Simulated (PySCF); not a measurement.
# Distorted geometries of [Ra(H2O)5]2+

[Ra(H2O)5]2+ (singlet). PySCF 2.14.0, RKS PBE0, Ra CRENBL with ECP78, O def2-SVP, H def2-SVP; non-relativistic Hamiltonian with scalar-relativistic core potentials where named; density fitting; no spin-orbit coupling. Relaxed geometry:

```xyz
16

Ra    0.0105    0.0000    0.0000
O     0.0355    0.0275    2.8043
H    -0.4129    0.6351    3.4113
H     0.4568   -0.6124    3.3969
O     0.0355   -0.0275   -2.8043
H    -0.4129   -0.6351   -3.4113
H     0.4568    0.6124   -3.3969
O     2.7918    0.0000    0.0000
H     3.3916   -0.4336   -0.6255
H     3.3916    0.4336    0.6255
O    -1.4236    2.3866   -0.0283
H    -1.1140    3.2843    0.1650
H    -2.3447    2.5198   -0.2990
O    -1.4236   -2.3866    0.0283
H    -2.3447   -2.5198    0.2990
H    -1.1140   -3.2843   -0.1650
```

**Question.** Order these distorted geometries by energy above the relaxed one, lowest first.
A.
```xyz
16

Ra   -0.0157    0.0009    0.0140
O     0.0569   -0.0429    2.8378
H    -0.4386    0.6889    3.3864
H     0.4976   -0.5901    3.4045
O    -0.0339   -0.0168   -2.8056
H    -0.4029   -0.6494   -3.4561
H     0.4661    0.6243   -3.4659
O     2.7982    0.0295   -0.0015
H     3.3760   -0.4530   -0.6231
H     3.4270    0.4046    0.6613
O    -1.4366    2.3580   -0.0073
H    -1.1402    3.3418    0.2154
H    -2.3699    2.5139   -0.2675
O    -1.4216   -2.3918    0.0131
H    -2.2879   -2.4801    0.2664
H    -1.0945   -3.3379   -0.1719
```
B.
```xyz
16

Ra    0.0212    0.0475    0.0330
O    -0.1202   -0.0037    2.6940
H    -0.2906    0.4627    3.2370
H     0.4527   -0.5674    3.4403
O     0.0578    0.0120   -2.7019
H    -0.3996   -0.7533   -3.3922
H     0.4759    0.6192   -3.5287
O     2.7792   -0.1032   -0.0469
H     3.4158   -0.3034   -0.6028
H     3.3874    0.3202    0.6465
O    -1.4283    2.4088   -0.0603
H    -1.2395    3.2823    0.1284
H    -2.3009    2.5506   -0.2258
O    -1.3821   -2.2674    0.0850
H    -2.3191   -2.5170    0.4419
H    -1.1297   -3.1881   -0.1475
```
C.
```xyz
16

Ra    0.0860    0.1357   -0.1433
O     0.1415    0.0376    3.0086
H    -0.7003    0.7458    3.6050
H     0.3442   -0.3622    3.2835
O     0.1579   -0.1297   -2.6651
H    -0.2111   -0.7096   -3.4422
H     0.4876    0.7417   -3.5983
O     2.4453   -0.2597   -0.1992
H     3.3814   -0.5783   -0.6865
H     3.6642    0.6341    0.5279
O    -1.4248    2.4808    0.3830
H    -1.0032    3.3211    0.3153
H    -2.3759    2.1410   -0.6127
O    -1.3939   -2.3297   -0.0049
H    -2.6127   -2.4497    0.4162
H    -1.0064   -3.4189   -0.1872
```

**Answer.** A (0.77 eV), B (4.92 eV), C (30.41 eV).

**Question.** Which forces (eV/Å) act in the one that lies 30.41 eV up?

**Answer.** 
```
Ra    -2.15   -0.12    1.89
O    -59.40  113.20  -74.51
H      4.67   -4.20   -2.56
H     54.68 -108.96   76.62
O      0.43    2.70   -8.06
H      0.71    0.78    2.38
H     -1.17   -3.52    4.50
O      9.77    1.53    0.30
H     -3.90    0.53    1.34
H     -3.71   -2.29   -1.63
O     -3.89   -4.41   -3.39
H     -0.17    1.88   -0.94
H      3.98    2.56    4.12
O     -3.48   -4.67    0.99
H      5.87    0.11   -2.03
H     -2.23    4.88    1.01
```
Forces carry noise of the integration grid, about 0.01 to 0.03 eV/Å.

Timing: 4 timed runs behind this (inputs of 16 atoms) took 6.7 s to 2.4 min of wall time each, on 4 threads of AMD EPYC 7R43 (Zen 3). The hosts were shared with other jobs, which can slow a run.
